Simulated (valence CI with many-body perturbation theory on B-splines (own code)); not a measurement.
Hyperfine factors and g values of Es LXVIII

Computed by relativistic CI+MBPT: four valence electrons over a frozen Dirac-Fock core [Ar] 3d10, a basis of 11 s, 11 p, 9 d, 7 f, 5 g, 2 h, 1 i functions for each j, with the one-electron correlation potential Σ1, the two-electron term Σ2, the three-electron term Σ3, Breit, model QED; selected CI, second order for the rest (own B-spline code, finite nucleus).

No measured spectrum was set against this ion. As an estimate, large intervals hold to a few tenths of a per cent, small ones and those within an open d or f shell to about a per cent.

A/g_I is the dipole constant over the nuclear g factor μ/I (μ in nuclear magnetons, uniformly magnetised nucleus), B/Q the quadrupole constant per barn. Both hold the static response of the core; the bare values leave it out. Large factors of s and p1/2 electrons are usually good to 5 to 10 %; those of open d and f shells near neutrality can be off by tens of per cent, and small factors of p3/2, d and f electrons come from cancelling terms and can be off by a factor of two or in sign, in half-filled shells by more. B is blank for J = 1/2, where it vanishes, and for nearly pure S terms. Energies count from the lowest level. Levels with J = 0 are left out.

Levels are named by their leading jj configuration (3d3/2^4 stands for four electrons in 3d with j = 3/2), which in mixed levels can hold well under half, so a name can repeat and another be missing. Letters in brackets count levels of one name in rising energy.

```
                         Level  E (Ry)      g  A/g_I (MHz)  A/g_I bare  B/Q (MHz/b)  B/Q bare
        (4s^2 4p1/2 4p3/2) J=1  33.877  1.491      -571000     -560000       209000    204000
        (4s^2 4p1/2 4p3/2) J=2  34.334  1.160       945000      920000       398000    389000
        (4s 4p1/2^2 4p3/2) J=2  46.314  1.509      2280000     2220000       402000    393000
        (4s 4p1/2^2 4p3/2) J=1  47.889  1.112     -1860000    -1810000       229000    223000
        (4s^2 4p1/2 4d3/2) J=2  51.824  0.753       879000      860000        86600     85800
        (4s^2 4p1/2 4d3/2) J=1  53.995  0.843      -749000     -727000        43200     42800
        (4s^2 4p1/2 4d5/2) J=2  59.718  1.283      -465000     -452000        57800     57000
        (4s^2 4p1/2 4d5/2) J=3  59.850  1.103       567000      555000        62900     62000
        (4s 4p1/2^2 4d3/2) J=1  64.400  0.464     -2030000    -1980000        38400     38100
        (4s 4p1/2^2 4d3/2) J=2  64.858  1.113      2200000     2150000        74400     73800
            (4s^2 4p3/2^2) J=2  68.580  1.318       188000      181000        19000     18500
        (4s 4p1/2^2 4d5/2) J=3  71.996  1.334      1450000     1410000        63600     62600
        (4s 4p1/2^2 4d5/2) J=2  72.900  1.036     -1370000    -1330000        50400     49800
        (4s^2 4p1/2 4f5/2) J=3  78.871  0.815       549000      538000        23400     21000
        (4s^2 4p1/2 4f5/2) J=2  79.598  0.877      -515000     -499000        11700      9990
    (4s 4p1/2 4p3/2^2) J=2 [a]  79.628  1.552      1390000     1350000        60900     59500
        (4s 4p1/2 4p3/2^2) J=3  80.665  1.319      2070000     2020000         7040      6990
        (4s^2 4p1/2 4f7/2) J=3  81.431  1.195      -366000     -355000        14000     10700
        (4s^2 4p1/2 4f7/2) J=4  81.467  1.076       412000      404000        12300      8680
    (4s 4p1/2 4p3/2^2) J=1 [a]  82.186  1.301      2210000     2160000      -288000   -281000
    (4s 4p1/2 4p3/2^2) J=2 [b]  82.287  1.084         -478       -1900       -31100    -30500
    (4s 4p1/2 4p3/2^2) J=1 [b]  82.468  1.335       965000      939000       230000    225000
        (4s^2 4p3/2 4d3/2) J=2  87.536  1.051        88800       86700       -12200    -11900
        (4s^2 4p3/2 4d3/2) J=3  87.685  1.074       159000      156000       475000    465000
        (4s^2 4p3/2 4d3/2) J=1  87.756  1.091       174000      170000      -197000   -192000
        (4s 4p1/2^2 4f5/2) J=2  91.535  0.644     -1410000    -1370000         5400      3750
        (4s 4p1/2^2 4f5/2) J=3  91.697  1.056      1420000     1390000         9560      7480
        (4s^2 4p3/2 4d5/2) J=4  93.151  1.240        93300       91100       499000    488000
        (4s^2 4p3/2 4d5/2) J=2  93.788  1.221        60600       60400      -273000   -267000
        (4s 4p1/2^2 4f7/2) J=4  93.843  1.250      1090000     1060000         1980     -1470
        (4s 4p1/2^2 4f7/2) J=3  94.261  1.011     -1030000    -1000000         1210     -1810
         (4p1/2^2 4p3/2^2) J=2  94.615  1.305       248000      240000        23600     23100
        (4s^2 4p3/2 4d5/2) J=3  95.040  1.210        99800       97800       -28900    -27700
        (4s^2 4p3/2 4d5/2) J=1  95.433  1.071       -43100      -37500        65100     63800
(4s 4p1/2 4p3/2 4d3/2) J=1 [a]  97.246  1.113       793000      773000      -193000   -189000
```

Run time: the calculation behind this took 3.4 min (wall time) on one thread of Arm Neoverse V1. The host was shared, so the time is rough.
